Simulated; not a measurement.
`BNCO`. Total charge 0; spin multiplicity 1.

Cartesian coordinates in Å:
```
B -1.2114 -0.7249 0.6900
N -0.5685 0.0019 -0.3007
C 0.6634 0.7307 -0.1585
O 1.6951 0.2096 -0.9526
H -0.7216 -0.7595 1.7831
H -2.2293 -1.2949 0.4273
H -0.9487 0.0378 -1.2356
H 0.9201 0.7293 0.9062
H 0.5413 1.7646 -0.4909
H 1.8597 -0.6946 -0.6685
```

Problem. List the harmonic frequencies (cm⁻¹, unscaled) at PBE0-D4/def2-TZVP. (Best estimate.)

Solution. The program gave: 121, 335, 357, 430, 569, 822, 889, 975, 1002, 1091, 1128, 1199, 1249, 1330, 1384, 1435, 1508, 1535, 2573, 2659, 3048, 3103, 3602, 3845.

Problem. Is this a minimum?

Solution. Yes, all 24 modes are real.

Problem. Give the ideal-gas thermochemistry at 298.15 K and 1 bar (rigid rotor, harmonic oscillator; point group C1, symmetry number 1).

Solution. Zero-point energy 216.5 kJ/mol; H(298) − E = 232.2 kJ/mol; entropy 292.0 J/(mol·K), of which translation 159.7, rotation 100.4, vibration 31.9; G(298) − E = 145.1 kJ/mol.

Wall times of runs on this molecule (10 atoms): PBE0-D4/def2-TZVP relaxation, 27 s; PBE0-D4/def2-TZVP vibrational analysis, 1.9 min. They ran on 2 threads of Arm Neoverse V1. The hosts were shared with other jobs. The program was a development build.
